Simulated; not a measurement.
A set of 12 reactions (substitution), with CCSD(T)/CBS values in kJ/mol:

```json
{"reaction": "`C[O][GeH2][SeH]` + `N[AsH]O` → `CN[AsH]O` + `[OH][GeH2][SeH]`", "ΔE": "-21.4"}
{"reaction": "`FCC(F)CF` + `O=CO` → `O=COCF` + `FCCF`", "ΔE": "33.2"}
{"reaction": "`CCSC(C)C` + `[NH2][AlH2]` → `CC(C)[NH][AlH2]` + `CCS`", "ΔE": "26.1"}
{"reaction": "`CC1[SiH2]S1` + `[NH2][AlH][SiH2]S` → `CS[SiH2][AlH][NH2]` + `C1[SiH2]S1`", "ΔE": "18.2"}
{"reaction": "`C[Si](O)(O)[SiH3]` + `NO` → `CON` + `O[SiH](O)[SiH3]`", "ΔE": "86.2"}
{"reaction": "`C#[C][GeH2][CH3]` + `CC(N)=O` → `C#CNC(C)=O` + `[CH3][GeH3]`", "ΔE": "91.3"}
{"reaction": "`F[CH2][GeH2][GeH3]` + `CBS` → `CBSCF` + `[GeH3][GeH3]`", "ΔE": "12.8"}
{"reaction": "`CC(=O)/C=C(\\O)C(C)C` + `[OH][Ga]([Br])[O][SiH3]` → `CC(C)[O][Ga]([Br])[O][SiH3]` + `CC(=O)/C=C\\O`", "ΔE": "58.6"}
{"reaction": "`CCCBr` + CH₃SH → `CCCSC` + HBr", "ΔE": "-6.6"}
{"reaction": "`C=CCOCF` + NH₃ → `NCOCF` + `C=C`", "ΔE": "20.2"}
{"reaction": "`OC=[Se]` + `PS` → `PSC=[Se]` + H₂O", "ΔE": "-32.2"}
{"reaction": "`CC(C)[Si]C(C)C` + `[OH][Ge][F]` → `CC(C)[O][Ge][F]` + `CC(C)[SiH]`", "ΔE": "57.6"}
```

Isolated molecules relaxed with PBE0-D4/def2-TZVP; ΔE leaves out vibrations. CCSD(T)/CBS is the MP2 limit (def2-TZVPP, def2-QZVPP) plus CCSD(T) − MP2 in def2-TZVPP, frozen cores. This one scheme is used for every species. Double bonds are as drawn, so ΔE can hold a change between cis and trans. Functionals use def2-TZVPP. B3LYP here is the variant with VWN-RPA as its local correlation; programs differ in this. For As, Br, Ga, Ge, Se outer-core shells are correlated without core-valence functions, which leaves a few kJ/mol of doubt a bond. Scalar relativity is left out up to krypton. One conformer a species, not always the lowest.

Q: Give the mean, mean absolute and largest difference (level minus CCSD(T)/CBS, kJ/mol) for: PBE0-D4, B3LYP-D4, ωB97X-V, B2PLYP, PBE, r2SCAN, B3LYP, SCS-MP2/def2-TZVPP, CCSD/def2-TZVPP, CCSD(T)/def2-TZVPP, HF/def2-QZVPP, SCS-MP2/def2-QZVPP, HF/CBS(def2), CCSD/CBS(def2). (Best estimate.)

A: Computed: 
```
             level  mean  mean absolute  largest
           PBE0-D4  -2.6            4.3    -15.9
          B3LYP-D4  -3.5            5.6    -14.6
           ωB97X-V  -1.8            5.7     20.0
            B2PLYP  -2.0            4.8      9.4
               PBE  -4.6            7.1    -20.4
            r2SCAN  -2.9            5.2    -15.6
             B3LYP  -3.6            8.4     17.1
SCS-MP2/def2-TZVPP  -0.1            2.4     -6.4
   CCSD/def2-TZVPP   0.4            3.6     11.7
CCSD(T)/def2-TZVPP  -0.2            2.6      6.3
     HF/def2-QZVPP  -1.3           10.2     33.0
SCS-MP2/def2-QZVPP   0.1            1.4     -4.2
      HF/CBS(def2)  -1.3           10.2     33.0
    CCSD/CBS(def2)   0.6            1.3      5.4
```

The largest T1 diagnostic in the set is 0.017, for `CC(=O)/C=C\O` (customary mark 0.02).

CCSD(T)/CBS is a level of theory with its own doubt, and the functionals carry their triple-zeta basis error, so these figures describe this set and don't rank the functionals.

Wall times of runs on species here (2 to 21 atoms): PBE0-D4/def2-TZVPP single point (48 runs), 0.2 to 10 s each on 2 to 4 threads, plus one NVIDIA H100 GPU for 6 of the runs; B3LYP-D4/def2-TZVPP single point (48 runs), 0.25 to 13 s each on 2 to 4 threads, plus one NVIDIA H100 GPU for 6 of the runs; CCSD(T)/def2-QZVPP single point (13 runs), 1.4 s to 8 min each on 2 to 4 threads, plus one NVIDIA H100 GPU for 6 of the runs; MP2/def2-QZVPP single point (35 runs), 3.6 to 51 s each on 2 to 4 threads, plus one NVIDIA H100 GPU for 9 of the runs; CCSD(T)/def2-TZVPP single point (48 runs), 0.3 s to 17 min each on 2 to 4 threads, plus one NVIDIA H100 GPU for 13 of the runs; PBE0-D4/def2-TZVP vibrational analysis (33 runs), 0.8 s to 4.7 min each on 2 to 4 threads, plus one NVIDIA H100 GPU for 2 of the runs. They ran on various AMD EPYC, Arm Neoverse and Intel Xeon processors (where recorded). Some hosts and some GPUs were shared, so the times are rough. The program was a development build.
